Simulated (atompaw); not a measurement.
LDA (PW92) PAW (atompaw) dataset for phosphorus (P), scalar-relativistic all-electron reference.

atompaw 4.2.0.5 input, output lines left out:

```
P 15
LDA-PW scalarrelativistic loggrid 1500 logderivrange -4 5 226
3 3 0 0 0 0
3 1 2
0 0 0
c
c
v
c
v
1
2.05 1.80 1.55 1.90
y
-0.35
n
y
3
n
custom rrkj vanderbiltortho besselshape
2 0.5 troulliermartins
1.15
1.15
2.05
2.05
```

(1) Does the generator finish with these settings?

Answers

(1) No. atompaw 4.2.0.5 stopped with "atompaw: The overlap operator has at least one negative eigenvalue!": the overlap operator built from these waves and projectors is not positive definite.

Cost: the atompaw run behind this lasted 0.95 s of wall time on one thread (processor not recorded).
